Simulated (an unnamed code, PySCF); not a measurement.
Gas-phase reaction in SMILES: C1CN1 → [CH]1CN1 + H atom (the C-H bond at the site shown breaks; other sites are not compared here)
Each molecule is optimised on its own at B3LYP-D3(BJ)/def2-TZVP (unnamed code).
Geometry of the first species:
SMILES: N1CC1
```xyz
8

C     -0.0266    -0.3964     0.7404
N     -0.0403     0.8719     0.0001
C     -0.0474    -0.3972    -0.7389
H      0.8868     1.2834    -0.0132
H     -0.9333    -0.6098     1.2927
H     -0.9693    -0.6112    -1.2653
H      0.8882    -0.7010     1.2359
H      0.8531    -0.7023    -1.2597
```

Quantity: bond dissociation energy (electronic energy difference), in kJ/mol. Cores are frozen in the correlated levels unless marked. UHF or UKS for open shells. No spin-orbit coupling. No relativistic terms. CBS marks a two-point X^-3 extrapolation of the correlation energy; Hartree-Fock from the larger set. The bracket is a focal-point correction in the basis named.

```
level                                                     program  bond dissociation energy (kJ/mol)  minus last row
-------------------------------------------------  --------------  ---------------------------------  --------------
HF/6-31G                                                  unnamed                              374.6           -98.1
HF/cc-pVDZ                                                unnamed                              367.9          -104.8
RI-HF/cc-pVQZ                                             unnamed                              369.9          -102.8
PBE-D3(BJ)/def2-TZVPD                             unnamed + dftd3                              445.6           -27.1
revPBE/def2-TZVPD                                         unnamed                              436.9           -35.8
BP86-D3(BJ)/def2-TZVPD                              PySCF + dftd3                              457.3           -15.4
r2SCAN-D3(BJ)/def2-TZVPD                          unnamed + dftd3                              444.6           -28.1
r2SCAN-D4/def2-TZVPD                              unnamed + dftd4                              444.6           -28.1
PBE0/6-31G*                                               unnamed                              454.1           -18.6
PBE0/def2-QZVPP                                           unnamed                              449.7           -23.0
TPSSh-D4/def2-TZVPD                                 PySCF + dftd4                              457.6           -15.1
PW6B95/def2-TZVPD                                           PySCF                              457.8           -14.9
MN15-D3(BJ)/def2-TZVPD                              PySCF + dftd3                              460.0           -12.7
HSE06-D4/def2-TZVPD                               unnamed + dftd4                              450.3           -22.4
CAM-B3LYP-D3(BJ)/def2-TZVPD                       unnamed + dftd3                              458.9           -13.8
B2PLYP-D4/def2-TZVPD                              unnamed + dftd4                              457.1           -15.6
RI-MP2/cc-pVTZ                                            unnamed                              466.5            -6.2
SCS-MP2/6-31G                                             unnamed                              435.5           -37.2
SCS-MP2/aug-cc-pVDZ                                       unnamed                              461.2           -11.5
CCSD/cc-pVDZ                                              unnamed                              450.8           -21.9
RI-MP2/CBS(cc-pVTZ,cc-pVQZ)+[CCSD(T)-MP2]/cc-pVTZ         unnamed                              472.7             0.0
```
